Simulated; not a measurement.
Born–Oppenheimer molecular dynamics of CH₃AlSe (6 atoms, charge 0, multiplicity 1). It starts at the highest image of a converged band, a first-order saddle point between two minima.

The calculation used UKS PBE0-D4/def2-SVP.

```json
{
 "ensemble": "NVE (velocity Verlet)",
 "time step": "0.5 fs",
 "steps asked": "200",
 "starting velocities drawn for": "300 K",
 "seed": "7319"
}
```

Frames 2.5 fs apart, positions in Å, forces in eV/Å.

Velocities at 65.0 fs (Å/ps):

```
C -1.22 -8.22 -9.83
Al 4.75 7.13 6.57
Se -0.36 -1.12 -1.07
H -85.14 -48.43 -40.79
H 20.50 32.12 28.35
H -19.30 11.36 37.41
```

```xyz
6
Properties=species:S:1:pos:R:3:forces:R:3 time_fs=65.0 energy_less_start_eV=-0.927 T=2093
C -0.047 0.187 -0.963 -3.33 -0.83 -0.68
Al 0.290 0.433 0.922 -0.59 0.16 -0.76
Se -0.093 -1.612 0.160 1.81 -2.59 1.18
H -1.011 -0.652 -1.193 1.72 4.36 -0.65
H 0.517 0.612 -1.841 0.21 -1.48 0.49
H 0.779 1.233 2.132 0.19 0.38 0.42
6
Properties=species:S:1:pos:R:3:forces:R:3 time_fs=67.5 energy_less_start_eV=-0.718 T=1695
C -0.060 0.164 -0.989 -4.27 -1.34 0.22
Al 0.301 0.451 0.938 -0.73 -0.03 -0.56
Se -0.093 -1.616 0.157 1.85 -1.52 0.94
H -1.157 -0.639 -1.308 2.94 4.42 -0.07
H 0.575 0.646 -1.762 0.25 -1.48 -0.21
H 0.735 1.269 2.232 -0.04 -0.05 -0.31
6
Properties=species:S:1:pos:R:3:forces:R:3 time_fs=70.0 energy_less_start_eV=-1.964 T=4092
C -0.093 0.135 -1.014 -3.21 -0.85 0.86
Al 0.310 0.469 0.952 -0.82 -0.24 -0.47
Se -0.092 -1.621 0.156 1.58 -0.30 0.47
H -1.132 -0.369 -1.426 2.47 2.99 0.32
H 0.646 0.593 -1.693 0.15 -1.28 -0.39
H 0.689 1.302 2.313 -0.16 -0.32 -0.79
6
Properties=species:S:1:pos:R:3:forces:R:3 time_fs=72.5 energy_less_start_eV=-2.587 T=5308
C -0.139 0.102 -1.033 4.50 0.90 3.93
Al 0.318 0.486 0.965 -0.92 -0.47 -0.88
Se -0.090 -1.626 0.155 0.72 0.77 -0.31
H -0.999 0.068 -1.542 -3.91 0.31 -2.00
H 0.725 0.463 -1.645 -0.26 -1.14 0.09
H 0.633 1.317 2.350 -0.12 -0.36 -0.83
6
Properties=species:S:1:pos:R:3:forces:R:3 time_fs=75.0 energy_less_start_eV=-2.564 T=5244
C -0.170 0.073 -1.036 0.77 2.24 0.52
Al 0.324 0.503 0.976 -0.95 -0.83 -1.58
Se -0.087 -1.630 0.153 -0.14 1.03 -0.49
H -1.006 0.534 -1.727 0.90 -1.55 1.73
H 0.789 0.266 -1.593 -0.58 -0.74 0.23
H 0.571 1.312 2.339 0.01 -0.16 -0.41
6
Properties=species:S:1:pos:R:3:forces:R:3 time_fs=77.5 energy_less_start_eV=-1.249 T=2717
C -0.194 0.055 -1.035 0.83 3.68 -0.30
Al 0.327 0.517 0.984 -1.01 -1.40 -2.45
Se -0.084 -1.634 0.151 -0.74 0.86 -0.10
H -0.997 0.912 -1.836 1.80 -3.54 2.68
H 0.817 0.028 -1.529 -1.02 0.17 -0.14
H 0.510 1.299 2.305 0.15 0.23 0.30
6
Properties=species:S:1:pos:R:3:forces:R:3 time_fs=80.0 energy_less_start_eV=-0.660 T=1579
C -0.214 0.055 -1.036 1.65 3.71 0.04
Al 0.328 0.528 0.986 -0.94 -1.81 -2.94
Se -0.082 -1.637 0.150 -1.21 0.59 0.51
H -0.885 1.084 -1.788 1.25 -4.15 2.31
H 0.786 -0.200 -1.475 -0.94 1.20 -0.62
H 0.457 1.298 2.288 0.20 0.46 0.71
6
Properties=species:S:1:pos:R:3:forces:R:3 time_fs=82.5 energy_less_start_eV=-1.225 T=2656
C -0.226 0.073 -1.035 2.59 2.31 1.09
Al 0.328 0.536 0.982 -0.69 -1.71 -2.49
Se -0.080 -1.640 0.148 -1.52 0.46 1.03
H -0.700 1.013 -1.605 -0.28 -3.03 1.00
H 0.703 -0.359 -1.457 -0.26 1.74 -0.96
H 0.415 1.322 2.310 0.16 0.23 0.33
6
Properties=species:S:1:pos:R:3:forces:R:3 time_fs=85.0 energy_less_start_eV=-0.187 T=700
C -0.222 0.097 -1.027 8.24 -10.08 7.77
Al 0.325 0.539 0.972 -0.42 -1.35 -1.63
Se -0.080 -1.642 0.147 -1.56 0.59 1.19
H -0.566 0.833 -1.400 -7.00 9.51 -5.77
H 0.604 -0.417 -1.496 0.61 1.52 -1.20
H 0.383 1.359 2.349 0.12 -0.18 -0.37
6
Properties=species:S:1:pos:R:3:forces:R:3 time_fs=87.5 energy_less_start_eV=-1.621 T=3413
C -0.186 0.089 -0.989 1.18 2.18 1.48
Al 0.322 0.540 0.959 -0.19 -1.17 -0.96
Se -0.081 -1.644 0.148 -1.39 0.62 1.18
H -0.742 1.000 -1.424 -0.69 -2.34 0.36
H 0.542 -0.386 -1.607 0.99 1.11 -1.27
H 0.358 1.386 2.368 0.10 -0.40 -0.79
6
Properties=species:S:1:pos:R:3:forces:R:3 time_fs=90.0 energy_less_start_eV=-1.213 T=2647
C -0.139 0.085 -0.941 0.05 3.17 -1.64
Al 0.318 0.538 0.944 -0.13 -1.05 -0.61
Se -0.083 -1.645 0.149 -1.07 0.73 0.81
H -0.998 1.113 -1.467 1.54 -3.93 1.50
H 0.527 -0.284 -1.781 -0.51 1.42 0.72
H 0.339 1.390 2.342 0.12 -0.34 -0.78
6
Properties=species:S:1:pos:R:3:forces:R:3 time_fs=92.5 energy_less_start_eV=-1.371 T=2953
C -0.093 0.096 -0.900 -0.87 2.62 -3.69
Al 0.314 0.533 0.927 -0.08 -1.05 -0.35
Se -0.086 -1.646 0.151 -0.64 0.90 0.36
H -1.166 0.996 -1.423 2.30 -3.24 1.66
H 0.489 -0.102 -1.916 -0.86 0.77 2.28
H 0.327 1.376 2.271 0.14 -0.01 -0.27
```

Of the whole run (100 fs, mean temperature of the second half 3351 K): The conserved energy stayed within 3.4 meV per atom of its start (net change -0.78 meV per atom), so there is no drift, though single steps change it by up to 23 meV in the whole system, a sign of fast motions only just resolved. The system heated up, since it started high on the potential surface and ran downhill. A run of 0.1 ps of so small a system gives no equilibrium averages. The orbitals stay closed-shell, which can raise the energy where a bond breaks towards radicals; this wasn't checked here.

Time of the run: 6.1 min on 2 threads of Intel(R) Xeon(R) Platinum 8488C (Sapphire Rapids), with other jobs on the host, peak memory 0.26 GiB.
